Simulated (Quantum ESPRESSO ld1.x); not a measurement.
The numbers below are computed, except where a source is named.
Input file for ld1.x (Quantum ESPRESSO 7.5):

```
 &input
    zed=89.0,
    iswitch=1,
    rel=0,
    lsd=1,
    dft='SLA-VWN',
    config='[Hg] 6p5.5 7s1.5 6d0 7p0',
    verbosity='high',
    prefix='ld1',
    max_out_wfc=37,
    file_charge='ld1.rho',
 /
```

Command: `OMP_NUM_THREADS=1 ld1.x < ld1.in > ld1.out`

It prints (banner and zero overlaps left out):

```
     Program LD1 v.7.5 starts

     --------------------------- All-electron run ----------------------------

     atomic number is 89.00
     dft =SLA-VWN   lsd =1 sic =0 latt =0  beta=0.20 tr2=1.0E-14
     Exchange-correlation= SLA-VWN
                           (   1   2   0   0   0   0   0)
     mesh =2013 r(mesh) = 100.21959 a.u. xmin = -7.00 dx = 0.00800
     1 Ry =  13.60569312 eV

     n l     nl                  e(Ry)          e(Ha)          e(eV)
     1 0     1S 1( 1.00)   -6887.454617498   -3443.727308749 -93708.5939242
     2 0     2S 1( 1.00)   -1186.479418153    -593.239709076 -16142.8748601
     2 1     2P 1( 3.00)   -1146.759545108    -573.379772554 -15602.4584566
     3 0     3S 1( 1.00)    -295.871886322    -147.935943161  -4025.5420890
     3 1     3P 1( 3.00)    -276.539502108    -138.269751054  -3762.5116021
     4 0     4S 1( 1.00)     -73.543959099     -36.771979550  -1000.6165386
     4 1     4P 1( 3.00)     -64.751173352     -32.375586676   -880.9845940
     3 2     3D 1( 5.00)    -240.314836787    -120.157418393  -3269.6499222
     5 0     5S 1( 1.00)     -16.645407911      -8.322703955   -226.4723119
     5 1     5P 1( 3.00)     -13.348531708      -6.674265854   -181.6160261
     4 2     4D 1( 5.00)     -48.368778460     -24.184389230   -658.0907565
     6 0     6S 1( 1.00)      -3.557258396      -1.778629198    -48.3989661
     5 2     5D 1( 5.00)      -7.660970703      -3.830485351   -104.2328164
     4 3     4F 1( 7.00)     -25.783981555     -12.891990778   -350.8089405
     6 1     6P 1( 3.00)      -2.624495344      -1.312247672    -35.7080783
     7 0     7S 1( 1.00)      -1.066332473      -0.533166237    -14.5081924
     6 2     6D 1( 0.00)      -1.287424075      -0.643712037    -17.5162969
     7 1     7P 1( 0.00)      -0.826771350      -0.413385675    -11.2487973
     1 0     1S 2( 1.00)   -6887.452932685   -3443.726466343 -93708.5710012
     2 0     2S 2( 1.00)   -1186.478506287    -593.239253143 -16142.8624536
     2 1     2P 2( 3.00)   -1146.758294900    -573.379147450 -15602.4414467
     3 0     3S 2( 1.00)    -295.870811065    -147.935405532  -4025.5274594
     3 1     3P 2( 3.00)    -276.538310534    -138.269155267  -3762.4953899
     4 0     4S 2( 1.00)     -73.542127205     -36.771063603  -1000.5916144
     4 1     4P 2( 3.00)     -64.749261042     -32.374630521   -880.9585757
     3 2     3D 2( 5.00)    -240.313716138    -120.156858069  -3269.6346750
     5 0     5S 2( 1.00)     -16.640694389      -8.320347195   -226.4081812
     5 1     5P 2( 3.00)     -13.343376063      -6.671688032   -181.5458799
     4 2     4D 2( 5.00)     -48.366818338     -24.183409169   -658.0640876
     6 0     6S 2( 1.00)      -3.531237758      -1.765618879    -48.0449373
     5 2     5D 2( 5.00)      -7.653791340      -3.826895670   -104.1351362
     4 3     4F 2( 7.00)     -25.782012450     -12.891006225   -350.7821495
     6 1     6P 2( 2.50)      -2.597303267      -1.298651634    -35.3381112
     7 0     7S 2( 0.50)      -1.039590530      -0.519795265    -14.1443497
     6 2     6D 2( 0.00)      -1.258999265      -0.629499632    -17.1295576
     7 1     7P 2( 0.00)      -0.803456228      -0.401728114    -10.9315789

     final scf error:  2.0E-15 reached in  23 iterations

     Etot =  -47430.919042 Ry,  -23715.459521 Ha, -645330.529031 eV
     Total magnetization:    1.00 Bohr mag.

     Ekin =   47417.203763 Ry,   23708.601881 Ha,  645143.923143 eV
     Encl = -112462.541779 Ry,  -56231.270889 Ha,-1530130.831276 eV
     Eh   =   18418.698093 Ry,    9209.349046 Ha,  250599.153976 eV
     Exc  =    -804.279119 Ry,    -402.139559 Ha,  -10942.774874 eV

     normalization and overlap integrals

     s(1S/1S) =  1.000000  <r> =   0.0170  <r2> =    0.0004  r(max) =   0.0113
     s(2S/2S) =  1.000000  <r> =   0.0713  <r2> =    0.0059  r(max) =   0.0613
     s(2P/2P) =  1.000000  <r> =   0.0601  <r2> =    0.0044  r(max) =   0.0474
     s(3S/3S) =  1.000000  <r> =   0.1780  <r2> =    0.0361  r(max) =   0.1652
     s(3P/3P) =  1.000000  <r> =   0.1689  <r2> =    0.0329  r(max) =   0.1550
     s(4S/4S) =  1.000000  <r> =   0.3826  <r2> =    0.1646  r(max) =   0.3618
     s(4P/4P) =  1.000000  <r> =   0.3828  <r2> =    0.1659  r(max) =   0.3589
     s(3D/3D) =  1.000000  <r> =   0.1465  <r2> =    0.0250  r(max) =   0.1209
     s(5S/5S) =  1.000000  <r> =   0.8022  <r2> =    0.7185  r(max) =   0.7553
     s(5P/5P) =  1.000000  <r> =   0.8410  <r2> =    0.7931  r(max) =   0.7861
     s(4D/4D) =  1.000000  <r> =   0.3807  <r2> =    0.1666  r(max) =   0.3476
     s(6S/6S) =  1.000000  <r> =   1.7694  <r2> =    3.4865  r(max) =   1.6280
     s(5D/5D) =  1.000000  <r> =   0.9509  <r2> =    1.0261  r(max) =   0.8516
     s(4F/4F) =  1.000000  <r> =   0.3720  <r2> =    0.1622  r(max) =   0.2986
     s(6P/6P) =  1.000000  <r> =   1.9739  <r2> =    4.3580  r(max) =   1.7921
     s(7S/7S) =  1.000000  <r> =   3.9199  <r2> =   17.0114  r(max) =   3.6817
     s(6D/6D) =  1.000000  <r> =   2.6806  <r2> =    8.1378  r(max) =   2.3149
     s(7P/7P) =  1.000000  <r> =   4.4815  <r2> =   22.2557  r(max) =   4.2180
     s(1S/1S) =  1.000000  <r> =   0.0170  <r2> =    0.0004  r(max) =   0.0113
     s(2S/2S) =  1.000000  <r> =   0.0713  <r2> =    0.0059  r(max) =   0.0613
     s(2P/2P) =  1.000000  <r> =   0.0601  <r2> =    0.0044  r(max) =   0.0474
     s(3S/3S) =  1.000000  <r> =   0.1780  <r2> =    0.0361  r(max) =   0.1652
     s(3P/3P) =  1.000000  <r> =   0.1689  <r2> =    0.0329  r(max) =   0.1550
     s(4S/4S) =  1.000000  <r> =   0.3826  <r2> =    0.1646  r(max) =   0.3618
     s(4P/4P) =  1.000000  <r> =   0.3827  <r2> =    0.1659  r(max) =   0.3589
     s(3D/3D) =  1.000000  <r> =   0.1465  <r2> =    0.0250  r(max) =   0.1209
     s(5S/5S) =  1.000000  <r> =   0.8022  <r2> =    0.7183  r(max) =   0.7553
     s(5P/5P) =  1.000000  <r> =   0.8408  <r2> =    0.7927  r(max) =   0.7861
     s(4D/4D) =  1.000000  <r> =   0.3807  <r2> =    0.1666  r(max) =   0.3476
     s(6S/6S) =  1.000000  <r> =   1.7682  <r2> =    3.4820  r(max) =   1.6280
     s(5D/5D) =  1.000000  <r> =   0.9503  <r2> =    1.0247  r(max) =   0.8516
     s(4F/4F) =  1.000000  <r> =   0.3720  <r2> =    0.1622  r(max) =   0.2986
     s(6P/6P) =  1.000000  <r> =   1.9726  <r2> =    4.3524  r(max) =   1.7921
     s(7S/7S) =  1.000000  <r> =   3.9416  <r2> =   17.2154  r(max) =   3.6817
     s(6D/6D) =  1.000000  <r> =   2.6807  <r2> =    8.1438  r(max) =   2.3149
     s(7P/7P) =  1.000000  <r> =   4.5282  <r2> =   22.7342  r(max) =   4.2180

     ------------------------ End of All-electron run ------------------------
```

Run on one thread of a shared host, so times are rough (Intel(R) Xeon(R) Processor @ 2.60GHz): 0.61 s of CPU time, 1.5 s wall, 23 iterations on 2013 mesh points.
